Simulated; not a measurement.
Reactions of H$_{8}$Si$_{2}$Sn, SMILES `[SiH3][SiH2][SnH3]`.

Computed with an electronic-structure code on PBE0-D4/def2-TZVP structures; ΔE is electronic, products minus reactants. CCSD(T)/CBS is the MP2 limit (def2-TZVPP, def2-QZVPP) plus CCSD(T) − MP2 in def2-TZVPP, frozen cores. This one scheme is used for every species. Double bonds are as drawn, so ΔE can hold a change between cis and trans. Elements past krypton have def2 core potentials. For Br, Ge, In, Sn outer-core shells are correlated without core-valence functions, which leaves a few kJ/mol of doubt a bond. Scalar relativity is left out up to krypton. One conformer a species, not always the lowest.

```
                                                                                          reaction  CCSD(T)/CBS(def2) (kJ/mol)
                                       `[SiH3][SiH2][SnH3]` + `OCF` → `FCO[SiH2][SiH3]` + `[SnH4]`                         -33
                                        `[SiH3][SiH2][SnH3]` + HBr → `[Br][SnH3]` + `[SiH3][SiH3]`                         -70
`[SiH3][SiH2][SnH3]` + `[AlH2]/[CH]=C/B[SiH3]` → `[AlH2]/[CH]=[CH]/[SnH3]` + `[SiH3]B[SiH2][SiH3]`                          78
                                 `[SiH3][SiH2][SnH3]` + `FCCCl` → `FC([SiH3])CCl` + `[SiH3][SnH3]`                           ?
                                   `[SiH3][SiH2][SnH3]` + `N=CO` → `N=C(O)[SiH3]` + `[SiH3][SnH3]`                           ?
             `[SiH3][SiH2][SnH3]` + `C[SiH2][SiH](O)O` → `C[SiH2][SnH3]` + `O[SiH](O)[SiH2][SiH3]`                          -4
              `[SiH3][SiH2][SnH3]` + `[OH][In]([F])[F]` → `[F][In]([F])[O][SiH3]` + `[SiH3][SnH3]`                         -87
                              `[SiH3][SiH2][SnH3]` + `CC(C)F` → `C[CH](C)[SnH3]` + `F[SiH2][SiH3]`                        -117
               `[SiH3][SiH2][SnH3]` + `[BH2][GeH2][Br]` → `[BH2][GeH2][SiH2][SiH3]` + `[Br][SnH3]`                         -20
                                       `[SiH3][SiH2][SnH3]` + `OBF` → `FBO[SiH2][SiH3]` + `[SnH4]`                           ?
```

**Question.** Fill in the missing values. (An estimate is asked.)

**Answer.** Computed: `[SiH3][SiH2][SnH3]` + `FCCCl` → `FC([SiH3])CCl` + `[SiH3][SnH3]`: +35.8 kJ/mol; `[SiH3][SiH2][SnH3]` + `N=CO` → `N=C(O)[SiH3]` + `[SiH3][SnH3]`: +22.3 kJ/mol; `[SiH3][SiH2][SnH3]` + `OBF` → `FBO[SiH2][SiH3]` + `[SnH4]`: -38.7 kJ/mol.

Largest T1 diagnostic: 0.018, for `[OH][In]([F])[F]`.

Wall-clock times of runs on species here (2 to 14 atoms): PBE0-D4/def2-TZVPP single point (27 runs), 0.5 to 5 s each on 2 to 4 threads, plus one NVIDIA H100 GPU for one of the runs; PBE0-D4/def2-TZVP relaxation (27 runs), 2.5 s to 2.5 min each on 2 to 4 threads, plus one NVIDIA H100 GPU for one of the runs; MP2/def2-QZVPP single point (22 runs), 2.5 to 35 s each on 2 to 4 threads, plus one NVIDIA H100 GPU for one of the runs; CCSD(T)/def2-TZVPP single point (27 runs), 0.89 s to 5.5 min each on 2 to 4 threads, plus one NVIDIA H100 GPU for 2 of the runs. They ran on various AMD EPYC, Arm Neoverse and Intel Xeon processors (where recorded). Some hosts and some GPUs were shared, and the program was a development build.
